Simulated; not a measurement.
Values are calculated unless marked as measured or tabulated.
All-electron atom: the rubidium ion Rb+ in [Kr].

Code: a radial shooting solver on a logarithmic mesh with Libxc functionals. Model: Dirac Kohn-Sham, PBEsol, spin-unpolarised, spherical densities, finite nucleus; Fermi nuclear charge, rms radius 4.2036 fm.

Energy parts (eV):
total: -81074.210
kinetic: 83374.719
electron-nucleus: -195606.291
Hartree: 33846.298
exchange-correlation: -2688.936

Orbitals (lengths in bohr, moments of r in powers of bohr; r(90%) holds 90 % of the orbital's charge):
orbital  occ.  eigenvalue (eV)       <r^4>  r(90%)  small-component weight
1s1/2       2        -15022.74  0.00001236  0.0721                1.80e-02
2s1/2       2        -2011.552    0.002403   0.275                3.61e-03
2p1/2       2        -1825.415    0.001635   0.249                3.60e-03
2p3/2       4        -1764.699    0.001784   0.255                3.51e-03
3s1/2       2        -303.1575      0.1418   0.759                8.96e-04
3p1/2       2        -236.4919      0.1575   0.780                8.45e-04
3p3/2       4        -227.3631      0.1704   0.795                8.19e-04
3d3/2       4        -110.6091      0.2350   0.853                7.02e-04
3d5/2       6        -109.0589      0.2416   0.859                6.95e-04
4s1/2       2         -37.6062       9.122    2.15                1.56e-04
4p1/2       2         -22.2430       18.31    2.55                1.17e-04
4p3/2       4         -21.3496       19.99    2.61                1.12e-04

The highest occupied level is 4p3/2 at -21.350 eV. The density falls to 0.001 e/bohr^3 at r = 3.63 bohr.

Run time: the run behind this took 0.13 s of wall time on one thread (processor not recorded).
